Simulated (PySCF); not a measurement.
## ²⁹Si chemical shifts

Theoretical values (PySCF 2.14): geometry from GFN2-xTB, shielding tensors at PBE0/pcSseg-1 (GIAO). No relativistic terms, single conformer, isolated molecule, fast rotation and ring inversion assumed for equivalent nuclei.

Shieldings were converted by a linear fit to measured shifts: ²⁹Si: δ = 279.94 − 0.822σ (rms 8.9 ppm, 72 shifts, 25.8 ppm with the 6 outliers that the fit left out vs TMS, solution or neat liquid). Occasional misses reach two or three times the rms, and more in compound classes unlike the fitted ones.

Problem. Give the ²⁹Si shifts of `N[Si@@H]1S[Si@@H]([SiH3])[Si@H]1S`, `C=C1C[C@@](C#N)(C(F)F)[SiH2]1`, `CS[Si@@](N)(CC#N)[SiH2]C#N`, `C=N[SiH2]N(C)C`, `CC1=C[SiH2]C=C[Si@@H]1Cl`, `[SiH3]N1CCCN1`.

Solution. 
```tsv
compound	environment	δ (ppm)
[NH2:1][Si@@H:2]1[S:3][Si@@H:4]([SiH3:5])[Si@H:6]1[SH:7]	Si2: silicon bonded to N, S, Si, H, in a 4-membered ring	3.9
[NH2:1][Si@@H:2]1[S:3][Si@@H:4]([SiH3:5])[Si@H:6]1[SH:7]	Si6: silicon bonded to S, 2 Si, H, in a 4-membered ring	-23.8
[NH2:1][Si@@H:2]1[S:3][Si@@H:4]([SiH3:5])[Si@H:6]1[SH:7]	Si4: silicon bonded to S, 2 Si, H, in a 4-membered ring	-38.1
[NH2:1][Si@@H:2]1[S:3][Si@@H:4]([SiH3:5])[Si@H:6]1[SH:7]	Si5: silicon bonded to Si, 3 H	-97.0
C=C1C[C@@](C#N)(C(F)F)[SiH2]1	silicon bonded to 2 C, 2 H, in a 4-membered ring	-31.0
[CH3:1][S:2][Si@@:3]([NH2:4])([CH2:5][C:6]#[N:7])[SiH2:8][C:9]#[N:10]	Si3: silicon bonded to C, N, S, Si	-3.0
[CH3:1][S:2][Si@@:3]([NH2:4])([CH2:5][C:6]#[N:7])[SiH2:8][C:9]#[N:10]	Si8: silicon bonded to C, Si, 2 H	-99.4
C=N[SiH2]N(C)C	silicon bonded to 2 N, 2 H	-35.7
[CH3:1][C:2]1=[CH:3][SiH2:4][CH:5]=[CH:6][Si@@H:7]1[Cl:8]	Si7: silicon bonded to 2 C, Cl, H, in a 6-membered ring	-34.4
[CH3:1][C:2]1=[CH:3][SiH2:4][CH:5]=[CH:6][Si@@H:7]1[Cl:8]	Si4: silicon bonded to 2 C, 2 H, in a 6-membered ring	-66.5
[SiH3]N1CCCN1	silicon bonded to N, 3 H	-50.1
```

Run times: 6 timed runs behind this (PBE0/pcSseg-1 NMR shielding; inputs of 16 to 19 atoms) took 24 to 84 s of wall time each (median 62 s), on one thread of various AMD EPYC and Arm Neoverse processors. The hosts were shared with other jobs, which can slow a run.
